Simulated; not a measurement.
The mean radii <r> (bohr) of the occupied orbitals of an atom or ion are listed with their occupations. Calculated with a radial shooting solver on a logarithmic mesh with Libxc functionals: Dirac Kohn-Sham, HCTH/407, spin-unpolarised, spherical densities, point nucleus.

| orbital | occ. | <r> |
|---|---|---|
| 1s1/2 | 2 | 0.01257 |
| 2s1/2 | 2 | 0.05194 |
| 2p1/2 | 2 | 0.04175 |
| 2p3/2 | 4 | 0.05270 |
| 3s1/2 | 2 | 0.1356 |
| 3p1/2 | 2 | 0.1270 |
| 3p3/2 | 4 | 0.1466 |
| 3d3/2 | 4 | 0.1260 |
| 3d5/2 | 6 | 0.1317 |
| 4s1/2 | 2 | 0.2932 |
| 4p1/2 | 2 | 0.2907 |
| 4p3/2 | 4 | 0.3286 |
| 4d3/2 | 4 | 0.3230 |
| 4d5/2 | 6 | 0.3340 |
| 4f5/2 | 6 | 0.3184 |
| 4f7/2 | 8 | 0.3237 |
| 5s1/2 | 2 | 0.6008 |
| 5p1/2 | 2 | 0.6211 |
| 5p3/2 | 4 | 0.7015 |
| 5d3/2 | 4 | 0.7727 |
| 5d5/2 | 6 | 0.8006 |
| 6s1/2 | 2 | 1.330 |
| 6p1/2 | 2 | 1.490 |
| 6p3/2 | 4 | 1.768 |
| 5f5/2 | 6 | 1.220 |
| 7s1/2 | 1 | 4.133 |
| 5f7/2 | 3 | 1.278 |
| 6d3/2 | 1 | 4.101 |

Name the element and its charge. Open shells, if any, fill j = l - 1/2 first.

Answer. Z = 97, berkelium, charge 0: Bk in [Rn] 5f9 7s1 6d1. The 1s radius gives Z: for a bare nucleus <r> = (2 gamma + 1)/(2Z) with gamma = sqrt(1 - (Z/c)^2), 0.01244 bohr for Z = 97, and screening makes it slightly larger (0.01257 here). The occupations add up to 97, and the charge is Z minus that.

Time and hardware: the run behind this took 0.33 s (wall time) on one thread (processor not recorded).
